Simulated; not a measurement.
Reactions of `O[Si](O)(Cl)[SiH](Cl)Cl`.

Computed with an electronic-structure code on PBE0-D4/def2-TZVP structures; ΔE is electronic, products minus reactants. CBS: MP2 limit from def2 TZ/QZ plus the TZ coupled-cluster correction, frozen cores. This one scheme is used for every species. Each species was taken in one conformer, which may not be the lowest.

Order these by ΔE at CCSD(T)/CBS, lowest first. (Best estimate.)
A. `O[Si](O)(Cl)[SiH](Cl)Cl` + `F[Si](F)(S)Cl` → `O[Si](O)(Cl)[SiH](F)Cl` + `F[Si](S)(Cl)Cl`
B. `O[Si](O)(Cl)[SiH](Cl)Cl` + `C[SiH2]Cl` → `O[Si](O)(Cl)C[SiH2]Cl` + `Cl[SiH2]Cl`
C. `O[Si](O)(Cl)[SiH](Cl)Cl` + H₂O → `O[Si](O)(O)Cl` + `Cl[SiH2]Cl`
D. `O[Si](O)(Cl)[SiH](Cl)Cl` + H₂ → `O[Si](O)(Cl)[SiH2]Cl` + HCl
E. `O[Si](O)(Cl)[SiH](Cl)Cl` + `O[SiH2]N[SiH2]Cl` → `O[Si](O)(Cl)N[SiH2]Cl` + `O[SiH2][SiH](Cl)Cl`
F. `O[Si](O)(Cl)[SiH](Cl)Cl` + `F[SiH2]F` → `F[SiH2][SiH](Cl)Cl` + `O[Si](O)(F)Cl`
G. `O[Si](O)(Cl)[SiH](Cl)Cl` + H–F → `O[Si](O)(F)Cl` + `Cl[SiH2]Cl`
H. `O[Si](O)(Cl)[SiH](Cl)Cl` + `[SiH3]OC[SiH2]Cl` → `O[Si](O)(Cl)C[SiH2]Cl` + `[SiH3]O[SiH](Cl)Cl`

H (-2.90 eV), G (-1.63 eV), C (-1.26 eV), B (-0.34 eV), E (-0.07 eV), F (+0.05 eV), A (+0.15 eV), D (+0.80 eV).

Largest T1 diagnostic: 0.012, for `F[SiH2]F`.

Wall times of runs on species here: PBE0-D4/def2-TZVP vibrational analysis (12 runs), 0.15 s to 2.4 min each. They ran on 2 to 4 threads of various AMD EPYC, Arm Neoverse and Intel Xeon processors (where recorded). Some shared hosts; development build.
